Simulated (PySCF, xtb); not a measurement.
C2H7AlO, SMILES [Al]([CH3])([OH])[CH3] (connectivity only; charge and spin as stated), charge -1, multiplicity 2. One conformer was computed; it need not be the lowest.

Harmonic wavenumbers (cm⁻¹) from GFN2-xTB (xtb) at its own minimum, in rising order: 99, 104, 115, 137, 163, 370, 379, 402, 418, 435, 498, 506, 543, 707, 1321, 1331, 1536, 1539, 1539, 1544, 2819, 2831, 2836, 2843, 2868, 2878, 3579.

What does PBE-D3(BJ)/def2-SVPD in PySCF give at its own minimum? (The exact figures need the calculation; the answer reports its results.)

103, 117, 129, 172, 187, 210, 484, 511, 553, 581, 598, 629, 672, 690, 1096, 1100, 1352, 1356, 1360, 1370, 2886, 2895, 2981, 2988, 3012, 3020, 3782. Paired by order, the mean absolute difference is 118 cm⁻¹ and the zero-point energies are 49.1 and 49.8 kcal/mol.
